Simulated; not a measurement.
Reactions of C$_{2}$H$_{8}$GeSi, SMILES `C=C[SiH2][GeH3]`.

Gas-phase electronic energies from the program, PBE0-D4/def2-TZVP geometries. CBS: MP2 limit from def2 TZ/QZ plus the TZ coupled-cluster correction, frozen cores. This one scheme is used for every species. For Ge outer-core shells are correlated without core-valence functions, which leaves a few kJ/mol of doubt a bond. Scalar relativity is left out up to krypton. Each species was taken in one conformer, which may not be the lowest.

```json
{"reaction": "`C=C[SiH2][GeH3]` + `OC#C[SiH3]` → `[SiH3]C#C[O][GeH3]` + `C=C[SiH3]`", "MP2/CBS(def2) (kJ/mol)": "-28"}
{"reaction": "`C=C[SiH2][GeH3]` + `N[SiH](Cl)Cl` → `C=C[SiH2]N[SiH](Cl)Cl` + GeH₄", "MP2/CBS(def2) (kJ/mol)": "-50"}
{"reaction": "`C=C[SiH2][GeH3]` + `BNC` → `B[N](C)[GeH3]` + `C=C[SiH3]`", "MP2/CBS(def2) (kJ/mol)": "14"}
{"reaction": "`C=C[SiH2][GeH3]` + H₂O → `O[SiH2][GeH3]` + ethylene", "MP2/CBS(def2) (kJ/mol)": "-74"}
{"reaction": "`C=C[SiH2][GeH3]` + H₂S → `[SH][GeH3]` + `C=C[SiH3]`", "MP2/CBS(def2) (kJ/mol)": "-28"}
{"reaction": "`C=C[SiH2][GeH3]` + `O=CO` → `C=CC(=O)O` + `[SiH3][GeH3]`", "MP2/CBS(def2) (kJ/mol)": "5"}
{"reaction": "`C=C[SiH2][GeH3]` + `[NH2][AlH2]` → `[AlH2][NH][SiH2][GeH3]` + ethylene", "MP2/CBS(def2) (kJ/mol)": "-49"}
{"reaction": "`C=C[SiH2][GeH3]` + `BN[SiH3]` → `BN([SiH3])C=C` + `[SiH3][GeH3]`", "MP2/CBS(def2) (kJ/mol)": "43"}
{"reaction": "`C=C[SiH2][GeH3]` + silanol → `C=C[SiH2][SiH2]O` + GeH₄", "MP2/CBS(def2) (kJ/mol)": "28"}
{"reaction": "`C=C[SiH2][GeH3]` + CH₃SH → `CS[SiH2][GeH3]` + ethylene", "MP2/CBS(def2) (kJ/mol)": "-61"}
```

(1) Give the CCSD(T)/CBS values in the same order. (Estimate.)

Largest T1 diagnostic: 0.016, for `O=CO`.

## Answers

(1) Computed: -23, -46, 19, -75, -23, 2, -49, 42, 24, -58 kJ/mol.

Wall times of runs on species here (3 to 14 atoms): PBE0-D4/def2-TZVP relaxation (25 runs), 0.6 to 49 s each on 2 to 4 threads, plus one NVIDIA H100 GPU for 3 of the runs; PBE0-D4/def2-TZVP vibrational analysis (21 runs), 0.8 s to 3.3 min each on 2 to 4 threads, plus one NVIDIA H100 GPU for 2 of the runs. They ran on various AMD EPYC, Arm Neoverse and Intel Xeon processors (where recorded). Some hosts and some GPUs were shared, and the program was a development build.
